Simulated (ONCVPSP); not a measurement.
Varying the ONCV potential for protactinium (Pa)

Base potential:

```
Element                 : Pa (Z = 91)
Generator               : ONCVPSP 4.0.1
Type                    : optimised norm-conserving Vanderbilt (ONCV)
Functional              : PBE
Relativity              : scalar-relativistic
Frozen core             : [Xe] 4f14 5d10
Valence charge          : 13
Reference configuration : 5f2 6s2 6p6 6d1 (charge +2)
Partial waves           : 6s: rc 2.65 bohr, ncon 3, nbas 6, qcut 4.9 1/bohr, 2 projectors, debl 3.1 Ha; 6p: rc 2.65 bohr, ncon 3, nbas 7, qcut 5.5 1/bohr, 2 projectors, debl 3.6 Ha; 6d: rc 3.70 bohr, ncon 4, nbas 9, qcut 3.5 1/bohr, 1 projector; 5f: rc 1.30 bohr, ncon 4, nbas 7, qcut 7.3 1/bohr, 2 projectors, debl 1.5 Ha
Local potential         : polynomial inside 1.05 bohr (lpopt 5, dvloc0 -1 Ha)
Core correction         : Teter function, fcfact 5, rcfact 1.35
```

In the s channel the program set the typed energies aside and used -2.151, 0.050 Ha.

Cutoffs, loose and tight: the cutoffs (Ha) at which the residual kinetic energy of the hardest occupied pseudo-wave falls to 1 and 0.1 mHa per electron. They do not see the model core or the augmentation charge, which bear on the density cutoff. Test errors are all-electron minus pseudo excitation energies from the reference, over the configurations 5f2 6s2 6p6 6d1 7s2; 5f2 6s2 6p6 6d1 7s1; 5f2 6s2 6p6 6d0; 5f2 6s2 6p6 6d1.5 7s1.5. A dash means not determined; rows that change the core or the reference have their own tests.

A true bound ghost makes a file unfit for plane-wave use even where its test errors are small: the radial tests pick states by their node count and pass the ghost by.

| change | outcome | cutoff, loose | cutoff, tight | bound ghosts | GHOST(+) flags above zero | largest test error (meV) |
| --- | --- | --- | --- | --- | --- | --- |
| base | generated, projector energies reset by the program | 113 Ha | 130 Ha | s, p, d | s, f | +13 |
| p: rc 3.5 | generated, projector energies reset by the program | 113 Ha | 130 Ha | s, p, d | s, f | +15 |
| p: debl 5.6 | generated, projector energies reset by the program | 113 Ha | 130 Ha | s, p, d | s, f | +13 |
| d: qcut 3 | generated, projector energies reset by the program | 113 Ha | 130 Ha | s, p, d | s, f | +13 |
| s: ncon 5, nbas 8 | generated, projector energies reset by the program | 113 Ha | 130 Ha | s, p, d | s, f | +9.0 |
| local potential polynomial inside 0.85 bohr (lpopt 5, dvloc0 0 Ha) | generated, projector energies reset by the program | 113 Ha | 130 Ha | s, p, d | s | +22 |
| core [Xe] 4f14 5d10 6s2, valence charge 11; reference 5f2 6p6 6d1 7s2; waves now 7s: rc 2.75 bohr, ncon 4, nbas 8, qcut 3 1/bohr, 3 projectors, debl 3.7 Ha; 6p: rc 2.75 bohr, ncon 5, nbas 8, qcut 4.9 1/bohr, 2 projectors, debl 3.7 Ha; 6d: rc 2.80 bohr, ncon 4, nbas 9, qcut 3.5 1/bohr, 3 projectors, debl 0.5 Ha; 5f: rc 1.75 bohr, ncon 5, nbas 9, qcut 9.9 1/bohr, 2 projectors, debl 3.3 Ha; local potential polynomial inside 1.45 bohr (lpopt 5, dvloc0 0 Ha) | failed: optimize: ERROR ps0norm > uunorm, code will stop | – | – | – | – | – |
| core correction Teter function, fcfact 5, rcfact 1.08 | generated, projector energies reset by the program | 113 Ha | 130 Ha | s, p, d | s, f | +15 |

(1) What comes out with this change to the base: s: qcut 6; p: qcut 6.8; d: qcut 4.3; f: qcut 9?

(2) What comes out with this change to the base: reference 5f2 6s2 6p6 6d1 7s1; wave 6s: rc 2.65 bohr, ncon 3, nbas 6, qcut 4.9 1/bohr, 2 projectors, debl 3.1 Ha becomes 6s+7s: rc 2.65 bohr, ncon 3, nbas 6, qcut 4.9 1/bohr, 2 projectors?

(3) What comes out with this change to the base: d: rc 5.22?

Answers

(1) outcome: generated, projector energies reset by the program; cutoff, loose: 67 Ha; cutoff, tight: 115 Ha; bound ghosts: s, p, d; GHOST(+) flags above zero: none; largest test error (meV): -17.

(2) outcome: generated; cutoff, loose: 113 Ha; cutoff, tight: 129 Ha; bound ghosts: s, p, d; GHOST(+) flags above zero: f; largest test error (meV): -77.

(3) outcome: generated, projector energies reset by the program; cutoff, loose: 113 Ha; cutoff, tight: 130 Ha; bound ghosts: s, p, d; GHOST(+) flags above zero: s, f; largest test error (meV): +82.

Timing: 10 timed runs behind this (1 unconverged or failed) lasted 0.59 to 5.8 s of wall time each (median 5.5 s), on one thread (processor not recorded).
